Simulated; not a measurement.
Gas-phase electronic energies from the program, PBE0-D4/def2-TZVP geometries. CCSD(T)/CBS is the MP2 limit (def2-TZVPP, def2-QZVPP) plus CCSD(T) − MP2 in def2-TZVPP, frozen cores. Functionals use def2-TZVPP.

Reaction (redistribution): `C[C@H]1N[Si@H]1C` + `[CH2]1[AlH][SiH2]1` → `CC1N[SiH2]1` + `C[SiH]1[CH2][AlH]1`

```tsv
species	PBE0 energy (Eh)
`C[C@H]1N[Si@H]1C`	-463.70777
`[CH2]1[AlH][SiH2]1`	-572.71370
`CC1N[SiH2]1`	-424.40990
`C[SiH]1[CH2][AlH]1`	-612.00796
```

(1) Work out ΔE.

Largest T1 diagnostic among the species: 0.013.

## Answers

(1) ΔE = (-424.40990) + (-612.00796) − (-463.70777) − (-572.71370) = 0.00361 Eh = +0.10 eV. CCSD(T)/CBS gives +0.10 eV.

Wall-clock times of runs on species here: CCSD(T)/def2-TZVPP single point (4 runs), 21 s to 8 min each. They ran on 2 to 4 threads of AMD EPYC 9B14 or Arm Neoverse V1. Shared hosts; development build.
